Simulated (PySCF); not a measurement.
PySCF input (CCSD(T)/cc-pVDZ):

```python
from pyscf import gto, scf, mp, cc as ccmod

mol = gto.M(
    atom='''
    C     1.56741911    0.19226190   -0.24238186
    C     0.25541148    0.08046390    0.08999925
    C    -0.91196046    0.43794183    0.72246319
    C    -0.97167878   -0.65593163   -0.33290280
    H     2.04624097   -0.53299267   -0.89217095
    H     2.19702805    0.97552997    0.17314871
    H    -1.42213992    1.39605464    0.69285021
    H    -1.16542224   -1.69042698   -0.02450359
    H    -1.29085491   -0.47658087   -1.37239106
    ''',
    basis='cc-pvdz',
    charge=-1,
    spin=0,
    verbose=4,
)

mf = scf.RHF(mol)
mf.conv_tol = 1e-10
mf.max_cycle = 100
mf.kernel()
mp2 = mp.MP2(mf, frozen=4).run()
cc = ccmod.CCSD(mf, frozen=4)
cc.max_cycle = 100
cc.kernel()
et = cc.ccsd_t()
print(f'E(CCSD(T)) = {cc.e_tot + et:.9f}')
```

End of the output:

```
Extra cycle  E= -154.236137735204  delta_E= -4.55e-12  |g|= 9.88e-07  |ddm|= 6.05e-06
converged SCF energy = -154.236137735204

******** <class 'pyscf.mp.mp2.RMP2'> ********
nocc = 11, nmo = 77
frozen orbitals 4
E(RMP2) = -154.788789852869  E_corr = -0.552652117664566
E(SCS-RMP2) = -154.778917737192  E_corr = -0.542780001987591
E_corr(same-spin) = -0.13892600678064
E_corr(oppo-spin) = -0.413726110883926

******** <class 'pyscf.cc.ccsd.CCSD'> ********
CC2 = 0
CCSD nocc = 11, nmo = 77
frozen orbitals 4
max_cycle = 100
direct = 0
conv_tol = 1e-07
conv_tol_normt = 1e-05
diis_space = 6
diis_start_cycle = 0
diis_start_energy_diff = 1e+09
Init t2, MP2 energy = -154.78878983055  E_corr(MP2) -0.552652095346438
Init E_corr(CCSD) = -0.552652095347036
cycle = 1  E_corr(CCSD) = -0.56896621920587  dE = -0.0163141239  norm(t1,t2) = 0.0636908
cycle = 2  E_corr(CCSD) = -0.584070069557171  dE = -0.0151038504  norm(t1,t2) = 0.0205256
cycle = 3  E_corr(CCSD) = -0.585864546188634  dE = -0.00179447663  norm(t1,t2) = 0.0112141
cycle = 4  E_corr(CCSD) = -0.588452861905726  dE = -0.00258831572  norm(t1,t2) = 0.00504906
cycle = 5  E_corr(CCSD) = -0.588369590921385  dE = 8.32709843e-05  norm(t1,t2) = 0.00184224
cycle = 6  E_corr(CCSD) = -0.588197374814906  dE = 0.000172216106  norm(t1,t2) = 0.000634067
cycle = 7  E_corr(CCSD) = -0.588198304934239  dE = -9.30119334e-07  norm(t1,t2) = 0.000276379
cycle = 8  E_corr(CCSD) = -0.588213133734271  dE = -1.48288e-05  norm(t1,t2) = 9.63467e-05
cycle = 9  E_corr(CCSD) = -0.588209398456116  dE = 3.73527816e-06  norm(t1,t2) = 4.48595e-05
cycle = 10  E_corr(CCSD) = -0.588210212180973  dE = -8.13724857e-07  norm(t1,t2) = 1.6999e-05
cycle = 11  E_corr(CCSD) = -0.588209857707115  dE = 3.54473858e-07  norm(t1,t2) = 5.30499e-06
cycle = 12  E_corr(CCSD) = -0.588209703218225  dE = 1.5448889e-07  norm(t1,t2) = 1.69198e-06
cycle = 13  E_corr(CCSD) = -0.588209682056832  dE = 2.11613924e-08  norm(t1,t2) = 7.07129e-07
CCSD converged
E(CCSD) = -154.8243474172608  E_corr = -0.5882096820568321
CCSD(T) correction = -0.0231115182745913
E(CCSD(T)) = -154.847458936
```
